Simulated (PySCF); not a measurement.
# Correlation energy of At (astatine, neutral)

[Xe] 4f14 5d10 6s1 6p6, 2S determinant (an excited configuration). Computed with PySCF 2.14 in x2c-TZVPPall, with scalar relativity by spin-free X2C-1e. Frozen: [Xe] 4f14 5d10; 7 electrons correlated.

| level | correlation energy (mhartree) |
| --- | --- |
| CCSD | -239.48 |
| (T) | -36.35 |
| CCSD(T) | -275.83 |

Diagnostics: T1 = 0.024, D1 = 0.0447, largest double amplitude 0.322.

A double-excitation amplitude exceeds 0.15, a sign of near-degeneracy.

Cost of the coupled-cluster step: of the order of 2.3 core-seconds, for 7 correlated electrons.
